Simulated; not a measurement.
## What each rung costs, and what it gives

Saddle point of CH7FOSi, closed shell (CH₆OSi ([CH3][SiH2][OH]) + HF → CH₅FSi ([CH3][SiH2][F]) + H₂O; bonds formed: Si1–F7, O2–H6; bonds broken: Si1–O2, H6–F7), PBE0-D4/def2-TZVP structure:

```xyz
11
angstrom
Si -0.2342 0.2492 -0.5723
O 0.9302 1.0117 0.6506
H 0.3496 -0.4350 -1.7523
H -1.5246 0.9622 -0.6833
C -0.6469 -1.2118 0.5512
H 1.1481 1.6917 -0.1641
F 0.5843 1.8591 -1.3172
H 1.6452 0.4632 0.9853
H 0.2163 -1.8533 0.7583
H -1.3870 -1.8358 0.0383
H -1.0810 -0.9012 1.5055
```

Barriers are electronic and count from the start structure reached by relaxing down the imaginary mode.

Computed with an electronic-structure code (basis: as named in each row); correlated methods freeze the cores. B3LYP uses VWN-RPA correlation. Extrapolation: Hartree–Fock as exp(−7.88 √X), correlation as X^−2.97.

Times are rough, for one single point on 4 threads of a shared host (Arm Neoverse V1).

The estimate by CCSD(T) at an estimated basis limit (MP2 extrapolated from triple and quadruple zeta, plus CCSD(T) − MP2 in triple zeta) is 1.249 eV.

```tsv
method	basis	time (s)	barrier (eV)	method less estimate
HF	STO-3G	under 1	1.687	0.438
PBE-D4	STO-3G	under 1	-0.394	-1.643
SPW92	def2-SVP	under 1	0.489	-0.760
B3LYP-D4	6-31G	under 1	0.788	-0.461
PBE-D4	def2-SVP	under 1	0.769	-0.480
PBE0-D4	def2-SVP	under 1	0.944	-0.305
SPW92	def2-TZVPP	under 1	0.755	-0.494
PBE-D4	def2-TZVPP	2	1.023	-0.226
BLYP-D4	def2-TZVPP	2	1.156	-0.093
BHLYP-D4	def2-TZVPP	2	1.360	0.111
PBE0-D4	def2-TZVPP	2	1.150	-0.099
B3LYP-D4	def2-TZVPP	2	1.236	-0.013
CAM-B3LYP-D4	def2-TZVPP	2	1.203	-0.046
CCSD(T)	def2-SVP	3	1.182	-0.067
r2SCAN-D4	def2-TZVPP	3	1.088	-0.161
wB97M-V	def2-SVP	3	0.909	-0.340
r2SCAN0-D4	def2-TZVPP	3	1.181	-0.068
B2PLYP	def2-TZVPP	4	1.248	-0.001
PBE-QIDH	def2-TZVPP	4	1.217	-0.032
RPA on PBE	def2-TZVPP	4	1.218	-0.031
wB97X-V	def2-TZVPP	6	1.181	-0.068
wB97M-V	def2-TZVPP	6	1.140	-0.109
B97M-V	def2-TZVPP	7	1.221	-0.028
MP2	def2-QZVPP	16	1.226	-0.023
CCSD(T)	def2-TZVPP	92	1.253	0.004
```

All methods are single points on the PBE0-D4 structures; a negative value means that the method puts the saddle structure below the start.

The T1 diagnostic stays at or below 0.012.

Steps of this kind, hydrogen fluoride cutting a network bond, underlie vapour etching and the fluorination step of atomic layer etching.

Labels in which every atom is bracketed show which atoms are joined, not bond orders.
